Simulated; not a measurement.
The nuclear charge of neutral bohrium is varied continuously with 107 electrons held in [Rn] 5f14 6d5 7s2. Method: Dirac Kohn-Sham, PBEsol, spin-unpolarised, spherical densities, finite nucleus; open shells fill j = l - 1/2 first; Fermi nuclear charge, rms radius 5.97 fm (estimated from 0.836 A^(1/3) + 0.57 fm); computed with a radial shooting solver on a logarithmic mesh with Libxc functionals. By the Hellmann-Feynman theorem dE/dZ = E(electron-nucleus)/Z, the electronic potential at the nucleus (averaged over a nucleus of fixed radius).

| Z | E (hartree) | E(electron-nucleus)/Z (hartree) | HOMO | e(HOMO) (eV) | <r> HOMO (bohr) |
|---|---|---|---|---|---|
| 106.8 | -41572.2114 | -1053.21 | 6d5/2 | -1.874 | 2.451 |
| 106.9 | -41677.6361 | -1055.29 | 6d5/2 | -2.656 | 2.398 |
| 107 | -41783.2692 | -1057.38 | 6d5/2 | -3.468 | 2.350 |
| 107.1 | -41889.1114 | -1059.47 | 6d5/2 | -4.309 | 2.308 |
| 107.2 | -41995.1629 | -1061.56 | 6d5/2 | -5.176 | 2.268 |
| 107.3 | -42101.4242 | -1063.66 | 6d5/2 | -6.068 | 2.233 |
| 107.4 | -42207.8958 | -1065.77 | 6d5/2 | -6.984 | 2.199 |
| 107.5 | -42314.5782 | -1067.88 | 6d5/2 | -7.924 | 2.168 |
| 107.6 | -42421.4718 | -1069.99 | 6d5/2 | -8.885 | 2.139 |
| 107.7 | -42528.5770 | -1072.11 | 6d5/2 | -9.868 | 2.111 |
| 107.8 | -42635.8944 | -1074.24 | 6d5/2 | -10.872 | 2.086 |
| 107.9 | -42743.4244 | -1076.37 | 6d5/2 | -11.896 | 2.061 |
| 108 | -42851.1676 | -1078.50 | 6d5/2 | -12.940 | 2.038 |

The central difference of E at Z = 107 is -1057.377 hartree, to compare with the third column; the second derivative is -20.9 hartree.

Run times: 13 timed runs behind this took 0.21 to 0.25 s of wall time each (median 0.22 s), on one thread (processor not recorded).
